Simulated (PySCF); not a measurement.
Level of theory: core-valence-separated Tamm–Dancoff BHandHLYP/aug-pcX-1 (pcseg-1 on H) in PySCF, non-relativistic, gas phase, PBE0-D3(BJ)/def2-SVP geometry. No empirical shift is added; at this level the pattern usually sits a few eV under experiment.

Main lines of an unknown, eV (oscillator strength): C K: 283.6 (0.065), 283.7 (0.069), 283.8 (0.047), 283.8 (0.046), 284.1 (0.064); N K: 397.3 (0.064), 397.4 (0.064). Listed: the first five lines at most of each edge with a tenth or more of its strongest line's intensity; roots within 0.03 eV on the same or equivalent atoms are summed. Only the lowest roots were sought, and the top ones are left out.

Question: Which candidate gives them?
A. `[H]/N=C\C(F)=C\C#C`
B. `c1ncccc1F`
C. `N#C[C@H]1CC=C1F`
D. `C#C[C@H](C#N)CF`

Answer: D. 

- `C#C[C@H](C#N)CF`: C K: 283.6 (0.065), 283.7 (0.069), 283.8 (0.047), 283.8 (0.046), 284.1 (0.064); N K: 397.3 (0.064), 397.4 (0.064). First C line listed at 283.6 eV, hole on the terminal alkyne carbon (1s→π*); first N line listed at 397.3 eV, hole on the nitrile nitrogen (1s→π*).
- `N#C[C@H]1CC=C1F`: C K: 283.2 (0.058), 284.0 (0.060), 284.1 (0.064), 285.2 (0.071), 286.3 (0.020); N K: 397.2 (0.063), 397.4 (0.063). First C line listed at 283.2 eV, hole on the alkene CH carbon (1s→π*); first N line listed at 397.2 eV, hole on the nitrile nitrogen (1s→π*).
- `Fc1cccnc1`: C K: 283.0 (0.046), 283.0 (0.071), 283.5 (0.050), 283.5 (0.081), 285.2 (0.070); N K: 396.4 (0.061). First C line listed at 283.0 eV, hole on the aromatic CH carbon (1s→π*); first N line listed at 396.4 eV, hole on the pyridine-type nitrogen (1s→π*).
- `[H]/N=C\C(F)=C\C#C`: C K: 282.8 (0.091), 282.8 (0.063), 283.3 (0.026), 283.7 (0.089), 283.8 (0.028); N K: 395.5 (0.055), 400.1 (0.022), 402.8 (0.009). First C line listed at 282.8 eV, hole on the terminal alkyne carbon and alkene CH carbon; first N line listed at 395.5 eV, hole on the imine nitrogen.

One conformer each; other structures than these candidates weren't tested.

The values belong to the conformer `[CH:1]#[C:2][C@H:3]([C:4]#[N:5])[CH2:6][F:7]`: C2–C3–C6–F7 -61°.

Cost: 4 timed runs behind this (inputs of 11 atoms) took 22 to 43 s of wall time each, on one thread of Arm Neoverse V2 (where recorded). Some hosts were shared, so the times are rough.
